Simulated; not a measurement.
Question: The actinium ion Ac+ is in [Rn] 7s2. All-electron calculation, scalar-relativistic Kohn-Sham, PBE, spin-polarised, spherical densities, finite nucleus; Fermi nuclear charge, rms radius of each element as measured or else 0.836 A^(1/3) + 0.57 fm. Program: a radial shooting solver on a logarithmic mesh with Libxc functionals. Open shells are filled with parallel spins first. One electron is removed from 5d, 6s, 7s, 6p in turn, with full relaxation. Which removal costs least, and what does each cost?

Answer: 7s 11.752 eV; 6p 31.718 eV; 6s 53.071 eV; 5d 95.384 eV. The 7s electron leaves first.

Time and hardware: 5 timed runs behind this needed 0.28 to 0.35 s of wall time each (median 0.29 s), on one thread (processor not recorded).
